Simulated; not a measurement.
Fr XIX, 69 electrons, occupied as [Xe] 4f14 5d1 (the NIST ground configuration). Method: scalar-relativistic Kohn-Sham, BLYP, spin-polarised, spherical densities, finite nucleus; open shells are filled with parallel spins first (spin-orbit coupling, left out, can overturn this in heavy ions); Fermi nuclear charge, rms radius 5.6951 fm; computed with a radial shooting solver on a logarithmic mesh with Libxc functionals.

Normalised radial functions P(r) = r R(r), r in bohr:

r,5s down,5p up,6s up
0.002688,0.2262,0.0216,0.1361
0.003556,0.2536,0.0336,0.1526
0.004705,0.2732,0.0519,0.1644
0.006225,0.2771,0.0791,0.1667
0.008237,0.2548,0.1183,0.1532
0.0109,0.1942,0.1720,0.1166
0.01442,0.0857,0.2402,0.0513
0.01908,-0.0697,0.3164,-0.0424
0.02525,-0.2483,0.3813,-0.1498
0.0334,-0.3913,0.3987,-0.2355
0.0442,-0.4077,0.3182,-0.2444
0.05848,-0.2153,0.1008,-0.1271
0.07737,0.1685,-0.2261,0.1050
0.1024,0.5344,-0.5107,0.3225
0.1355,0.5327,-0.5026,0.3117
0.1792,-0.0070,-0.0578,-0.0249
0.2371,-0.6991,0.5751,-0.4303
0.3138,-0.7690,0.7849,-0.4086
0.4151,0.0776,0.1863,0.1730
0.5493,1.1294,-0.8188,0.6940
0.7268,1.4371,-1.3696,0.3865
0.9616,0.9323,-1.0958,-0.5794
1.272,0.3263,-0.4821,-1.1199
1.684,0.0565,-0.1096,-0.7758
2.228,0.0040,-0.0109,-0.2358
2.947,0.0001,-0.0004,-0.0278
3.9,0.0000,0.0000,-0.0010

5s down: eigenvalue -569.22 eV, 4 radial nodes at r = 0.0170, 0.0691, 0.179, 0.407 bohr, <r> = 0.716 bohr, 90 % of the charge inside 1.00 bohr. 5p up: eigenvalue -484.65 eV, 3 radial nodes at r = 0.0642, 0.184, 0.438 bohr, <r> = 0.786 bohr, 90 % of the charge inside 1.11 bohr. 6s up (empty): eigenvalue -301.45 eV, 5 radial nodes at r = 0.0170, 0.0689, 0.176, 0.387, 0.819 bohr, <r> = 1.28 bohr, 90 % of the charge inside 1.77 bohr.

Time and hardware: the run behind this took 0.3 s (wall time) on one thread (processor not recorded).
